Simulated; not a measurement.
Species: Li III. Configuration: 1s(up 0.625, down 0.375) (fractional occupations, a model configuration).

Method: scalar-relativistic Kohn-Sham, LDA (Slater exchange, Perdew-Wang correlation), spin-polarised, spherical densities, point nucleus; computed with a radial shooting solver on a logarithmic mesh with Libxc functionals.

Energy parts (eV):
| part | energy |
|---|---|
| total | -116.433 |
| kinetic | 115.381 |
| electron-nucleus | -237.707 |
| Hartree | 24.617 |
| exchange-correlation | -18.724 |

Orbitals (lengths in bohr, moments of r in powers of bohr; <r^-3> diverges for s and p1/2):
orbital   occ.  eigenvalue (eV)   <r^4>  <r^-3>     <r>   <r^2>
1s up    0.625         -98.9170  0.3281       -  0.5167  0.3584
1s down  0.375         -95.6672  0.3510       -  0.5247  0.3700

The highest occupied level is 1s down at -95.667 eV. Spin moment in Bohr magnetons: 0.25. The density falls to 0.001 e/bohr^3 at r = 1.56 bohr.

Time and hardware: the calculation behind this took 0.04 s on one thread (processor not recorded).
